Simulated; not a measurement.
The numbers below are computed, except where a source is named.
Q: The mean radii <r> (bohr) of the occupied orbitals of an atom or ion are listed with their occupations. Level of theory: scalar-relativistic Kohn-Sham, r2SCAN, spin-unpolarised, spherical densities, finite nucleus; meta-GGA in the generalised Kohn-Sham scheme; Fermi nuclear charge, rms radius of each element as measured or else 0.836 A^(1/3) + 0.57 fm (a radial shooting solver on a logarithmic mesh with Libxc functionals).

orbital  occ.      <r>
1s          2  0.01220
2s          2  0.05114
2p          6  0.04873
3s          2   0.1321
3p          6   0.1381
3d         10   0.1263
4s          2   0.2840
4p          6   0.3089
4d         10   0.3195
4f         14   0.3101
5s          2   0.5797
5p          6   0.6555
5d         10   0.7569
6s          2    1.269
6p          6    1.580
5f         10    1.095
7s          1    3.185

Name the element and its charge.

A: Z = 99, einsteinium, charge +2: Es2+ in [Rn] 5f10 7s1. The 1s radius gives Z: for a bare nucleus <r> = (2 gamma + 1)/(2Z) with gamma = sqrt(1 - (Z/c)^2), 0.01203 bohr for Z = 99, and screening makes it slightly larger (0.01220 here). The occupations add up to 97, and the charge is Z minus that.

Run time: the calculation behind this took 0.17 s of wall time on one thread (processor not recorded).
